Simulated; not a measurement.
All-electron atom: Pa I in [Rn] 5f2 6d1 7s2. Method: scalar-relativistic Kohn-Sham, r2SCAN, spin-polarised, spherical densities, finite nucleus; open shells are filled with parallel spins first (spin-orbit coupling, left out, can overturn this in heavy ions); meta-GGA in the generalised Kohn-Sham scheme; Fermi nuclear charge, rms radius 5.6995 fm; computed with a radial shooting solver on a logarithmic mesh with Libxc functionals.

Normalised radial functions P(r) = r R(r), r in bohr:

| r | 6p down | 7s down |
|---|---|---|
| 0.001702 | 0.0047 | 0.0265 |
| 0.002343 | 0.0078 | 0.0312 |
| 0.003253 | 0.0130 | 0.0356 |
| 0.00448 | 0.0213 | 0.0384 |
| 0.006169 | 0.0342 | 0.0382 |
| 0.008496 | 0.0535 | 0.0327 |
| 0.01179 | 0.0811 | 0.0192 |
| 0.01624 | 0.1143 | -0.0027 |
| 0.02237 | 0.1458 | -0.0304 |
| 0.03105 | 0.1572 | -0.0541 |
| 0.04276 | 0.1190 | -0.0544 |
| 0.05888 | 0.0110 | -0.0167 |
| 0.08109 | -0.1388 | 0.0476 |
| 0.1126 | -0.2176 | 0.0818 |
| 0.155 | -0.0856 | 0.0218 |
| 0.2135 | 0.1973 | -0.0892 |
| 0.2963 | 0.2907 | -0.0912 |
| 0.4081 | -0.0422 | 0.0675 |
| 0.562 | -0.4326 | 0.1636 |
| 0.774 | -0.2890 | 0.0024 |
| 1.074 | 0.3641 | -0.2313 |
| 1.48 | 0.8348 | -0.1862 |
| 2.038 | 0.7667 | 0.1336 |
| 2.829 | 0.3993 | 0.4490 |
| 3.895 | 0.1279 | 0.5455 |
| 5.364 | 0.0263 | 0.4126 |
| 7.387 | 0.0027 | 0.1953 |
| 10.26 | 0.0001 | 0.0501 |
| 14.12 | 0.0000 | 0.0067 |

6p down: eigenvalue -22.375 eV, 4 radial nodes at r = 0.0604, 0.172, 0.396, 0.907 bohr, <r> = 1.87 bohr, 90 % of the charge inside 2.70 bohr. 7s down: eigenvalue -3.848 eV, 6 radial nodes at r = 0.0157, 0.0643, 0.165, 0.363, 0.776, 1.81 bohr, <r> = 4.36 bohr, 90 % of the charge inside 6.39 bohr.

Cost: the run behind this needed 0.23 s of wall time on one thread (processor not recorded).
